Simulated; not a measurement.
Isomers of C2H9FSi2, relaxed with PBE0-D4/def2-TZVP; electronic energies, one conformer each and not always the lowest. Functionals use def2-TZVPP; CBS adds triple-zeta CCSD(T) − MP2 to the MP2 limit of def2-TZVPP and def2-QZVPP.

(1) Order them by energy at frozen-core CCSD(T)/CBS, lowest first. (Estimate.)
A. `CC[SiH](F)[SiH3]`
B. `C[SiH](C)[SiH2]F`
C. `CC(F)[SiH2][SiH3]`
D. `C[SiH2][SiH](C)F`
E. `CC(F)([SiH3])[SiH3]`
F. `CC([SiH3])[SiH2]F`
G. `C[SiH]([SiH3])CF`

(2) How do r2SCAN-D4, PBE0-D4, B3LYP-D4, B2PLYP place them (kcal/mol, against `C[SiH2][SiH](C)F`)? (An estimate is asked.)

## Answers

(1) D (0.0 kcal/mol), B (1.9 kcal/mol), F (10.2 kcal/mol), A (11.9 kcal/mol), G (58.1 kcal/mol), C (64.9 kcal/mol), E (69.5 kcal/mol).

(2) The calculation gave: 
```tsv
isomer	r2SCAN-D4	PBE0-D4	B3LYP-D4	B2PLYP
`C[SiH]([SiH3])CF`	57.0	55.3	55.8	57.6
`C[SiH](C)[SiH2]F`	2.3	2.1	2.0	2.1
`CC(F)([SiH3])[SiH3]`	69.8	69.4	67.7	69.5
`CC(F)[SiH2][SiH3]`	64.0	62.4	62.8	64.4
`CC([SiH3])[SiH2]F`	12.6	12.9	11.6	11.1
`CC[SiH](F)[SiH3]`	12.7	12.0	11.8	12.0
```

B3LYP here is the variant with VWN-RPA as its local correlation; programs differ in this.

Wall times of runs on species here (14 atoms): PBE0-D4/def2-TZVPP single point (7 runs), 1.5 to 7.5 s each; CCSD(T)/def2-TZVPP single point (7 runs), 3.3 to 24 min each. They ran on 4 threads of various AMD EPYC, Arm Neoverse and Intel Xeon processors. The hosts were shared, so the times are rough. The program was a development build.
